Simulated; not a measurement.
`[Cl][Zn][Cl]` + H–F → `[F][Zn][Cl]` + HCl at 298.15 K and 1 bar (ligand exchange at a Zn–Cl bond).

Computed with an electronic-structure code on PBE0-D4/def2-TZVP structures; ΔE is electronic, products minus reactants. CCSD(T)/CBS adds triple-zeta CCSD(T) − MP2 to the extrapolated MP2 energy (def2 sets, frozen cores). This one scheme is used for every species. Scalar relativity is left out up to krypton.

```
       species  CCSD(T)/CBS energy (Eh)  H − E (kJ/mol)  S (J/(mol·K))
`[Cl][Zn][Cl]`              -2698.04832            20.4          276.7
           H–F               -100.39570            33.5          173.6
 `[F][Zn][Cl]`              -2338.03728            21.5          270.7
           HCl               -460.38127            26.6          186.8
```

H − E and S are ideal-gas, rigid-rotor, harmonic terms from PBE0-D4/def2-TZVP. 1 Eh = 2625.50 kJ/mol, R = 8.31446 J/(mol·K).

By hand: ΔE, ΔH, ΔS and ΔG.

ΔE = (-2338.03728) + (-460.38127) − (-2698.04832) − (-100.39570) = 0.02547 Eh = 66.9 kJ/mol. Δ(H − E) = 21.5 + 26.6 − 20.4 − 33.5 = -5.8, so ΔH = 61.1 kJ/mol. ΔS = 270.7 + 186.8 − 276.7 − 173.6 = 7.2 J/(mol·K). ΔG = 61.1 − 298.15 × (7.2)/1000 = 59.0 kJ/mol.

By hand: the equilibrium constant, and the temperature at which ΔG would vanish if ΔH and ΔS stayed fixed.

log₁₀ K = −ΔG/(RT ln 10) = -10.3. ΔG = 0 at ΔH/ΔS = 8486 K, far beyond where these terms or the molecules hold.

The number of gas molecules stays the same, so ΔS is small and ΔH decides. A doubt of 5 kJ/mol in ΔE shifts log₁₀ K by 0.9 here. These are equilibria of isolated gas molecules and say nothing of rates. Largest T1 diagnostic: 0.016 (customary marks: 0.02 for closed shells, 0.045 for open ones).

Wall-clock times of runs on species here (2 to 3 atoms): PBE0-D4/def2-TZVP relaxation (4 runs), 0.65 to 4.8 s each; PBE0-D4/def2-TZVP vibrational analysis (4 runs), 1.2 to 14 s each. They ran on 2 to 4 threads of Arm Neoverse V1 or Arm Neoverse V2 (where recorded). Some hosts were shared with other jobs. The program was a development build.
